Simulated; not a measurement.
Values are calculated unless marked as measured or tabulated.
All-electron atom: N2+ in [He] 2s2 2p1.

Level of theory: scalar-relativistic Kohn-Sham, PBE, spin-polarised, spherical densities, finite nucleus; open shells are filled with parallel spins first; Fermi nuclear charge, rms radius 2.5582 fm (a radial shooting solver on a logarithmic mesh with Libxc functionals).

Energy parts (hartree):
| part | energy |
|---|---|
| total | -52.91472 |
| kinetic | 52.86110 |
| electron-nucleus | -118.39916 |
| Hartree | 18.36108 |
| exchange-correlation | -5.73774 |

Orbitals (lengths in bohr, moments of r in powers of bohr; r(max) is where P^2 peaks; r(90%) holds 90 % of the orbital's charge):
orbital  occ.  eigenvalue (hartree)  r(90%)  <1/r>  r(max)    <r^4>
1s up       1             -15.58553   0.412  6.642  0.1483  0.01336
1s down     1             -15.55520   0.411  6.650  0.1482  0.01324
2s up       1              -1.84347    1.81  1.245  0.9530    4.575
2s down     1              -1.75738    1.84  1.227  0.9598    4.887
2p up       1              -1.41594    1.86  1.150  0.8565    5.108
2p down     0              -1.32958    1.91  1.133  0.8668    5.658

The highest occupied level is 2p up at -38.530 eV. The spin density at the nucleus is -0.0315 e/bohr^3 (1s -0.2380, 2s 0.2064). For comparison, the ionisation energy in NIST's Atomic Spectra Database is 47.445 eV (semi-empirical). In exact Kohn-Sham theory the highest level is minus the ionisation energy, but local and semilocal functionals leave it too shallow, through self-interaction and a potential that decays too fast; potentials with the right tail come closer. The electron density at the nucleus is 214.8 e/bohr^3 (large components only). Summed over all electrons, <r^2> = 4.970 bohr^2, which gives a Langevin (diamagnetic) susceptibility term of -3.94 x 10^-6 cm^3/mol. Spin moment in Bohr magnetons: 1.

Run time: the run behind this took 0.12 s of wall time on one thread (processor not recorded).
